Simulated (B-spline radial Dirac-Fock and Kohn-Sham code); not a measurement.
Magnetic form factor of the 5d shell of Cf²⁵⁺

System: Cf²⁵⁺, [Xe] 4f14 5d5.

The run's input, task.json:

```json
{"items": [{
  "Z": 98,
  "q": 25,
  "cfg": [[1, 0, 2], [2, 0, 2], [2, 1, 6], [3, 0, 2], [3, 1, 6], [3, 2, 10], [4, 0, 2], [4, 1, 6], [4, 2, 10], [4, 3, 14], [5, 0, 2], [5, 1, 6], [5, 2, 5]],
  "A": 251,
  "rrms": 5.8435,
  "do": ["scatter"],
  "s": [0.0, 0.08, 0.1, 0.12, 0.14, 0.17, 0.2, 0.24, 0.29, 0.35, 0.41, 0.5, 0.59, 0.71, 0.85, 1.01, 1.21, 1.45, 1.73, 2.07, 2.47, 2.96, 3.54],
  "pz": [0, 0.1, 0.2, 0.3, 0.4, 0.5, 0.6, 0.8, 1.0, 1.2, 1.4, 1.6, 1.8, 2.0, 2.5, 3.0, 4.0, 5.0, 7.0, 10.0, 15.0, 20.0, 30.0, 40.0, 60.0, 100.0],
  "hv_scatter": [5000, 17479.3, 30000, 50000, 100000, 200000, 500000, 1000000]
}]}
```

Run with: `python xray_run.py task.json out`

Model: Dirac-Fock densities. Program: a radial B-spline solver. ⟨j_K⟩ is the integral of the 5d radial density with the spherical Bessel function j_K(4πsr), s = sin θ/λ.

```
s (Å⁻¹)     ⟨j0⟩     ⟨j2⟩    ⟨j4⟩
      0   1.0000   0.0000  0.0000
   0.08   0.9752   0.0099  0.0000
    0.1   0.9616   0.0153  0.0001
   0.12   0.9450   0.0218  0.0002
   0.14   0.9258   0.0293  0.0003
   0.17   0.8922   0.0422  0.0006
    0.2   0.8535   0.0570  0.0012
   0.24   0.7949   0.0787  0.0024
   0.29   0.7129   0.1080  0.0049
   0.35   0.6064   0.1438  0.0097
   0.41   0.4967   0.1774  0.0167
    0.5   0.3385   0.2176  0.0317
   0.59   0.2015   0.2403  0.0514
   0.71   0.0673   0.2396  0.0812
   0.85  -0.0148   0.2009  0.1129
   1.01  -0.0315   0.1307  0.1335
   1.21   0.0033   0.0480  0.1276
   1.45   0.0460  -0.0044  0.0871
```

Radial moments of the shell: ⟨r²⟩ = 0.5303, ⟨r⁴⟩ = 0.3920, ⟨r⁶⟩ = 0.3710 in powers of bohr.

Values without a named source are computed, but for edge energies of neutral atoms, which are taken from tables.
